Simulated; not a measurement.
CH7ClGeO2Si (`[OH][GeH2][CH2][SiH](O)Cl`), relaxed with RKS PBE0-D4/def2-TZVP from a GFN2-xTB geometry. The force threshold is 0.005 eV/Å; the program also tests the step.

Total charge 0; spin multiplicity 1.

Start:

```xyz
13

O    -1.675   -0.645   -1.072
Ge   -0.176    0.155   -1.560
C     1.138   -0.087   -0.111
Si    0.370    0.467    1.541
O    -1.093   -0.188    1.737
Cl    1.464   -0.228    3.075
H    -1.707   -1.596   -1.159
H     0.235   -0.430   -2.897
H    -0.667    1.562   -1.732
H     2.041    0.476   -0.330
H     1.425   -1.139   -0.066
H     0.305    1.925    1.610
H    -1.661   -0.272    0.966
```

```csv
step,energy (eV),largest force (eV/Å),largest move (Å)
1,-82150.4558,0.938,0.000
2,-82150.5590,0.451,0.077
3,-82150.5808,0.211,0.082
4,-82150.5847,0.547,0.122
5,-82150.5975,0.216,0.035
6,-82150.5997,0.104,0.053
7,-82150.6026,0.107,0.051
8,-82150.6042,0.244,0.078
9,-82150.6057,0.190,0.026
10,-82150.6098,0.086,0.164
11 (rejected),-82150.6065,0.608,0.051
12,-82150.6107,0.035,0.025
13 (rejected),-82150.6084,0.589,0.100
14,-82150.6122,0.016,0.050
15,-82150.6130,0.156,0.041
16,-82150.6159,0.088,0.075
17,-82150.6173,0.325,0.087
18,-82150.6277,0.071,0.169
19,-82150.6302,0.089,0.083
20,-82150.6307,0.056,0.020
21,-82150.6308,0.050,0.009
22,-82150.6309,0.014,0.005
23,-82150.6309,0.013,0.001
24,-82150.6309,0.006,0.002
25,-82150.6309,0.005,0.003
```

End:

```xyz
13

O    -1.513   -0.933   -0.902
Ge   -0.137    0.035   -1.557
C     1.114   -0.004   -0.075
Si    0.355    0.475    1.561
O    -1.120   -0.184    1.739
Cl    1.583   -0.186    3.073
H    -2.287   -0.964   -1.467
H     0.378   -0.665   -2.828
H    -0.652    1.448   -1.893
H     1.961    0.652   -0.295
H     1.502   -1.025   -0.002
H     0.298    1.947    1.709
H    -1.481   -0.597    0.936
```

Hardware: 2 threads of an AMD EPYC 7R13 on a shared host and a share of an NVIDIA H100 80 GB. Wall time 74 s, peak host memory 0.96 GiB.
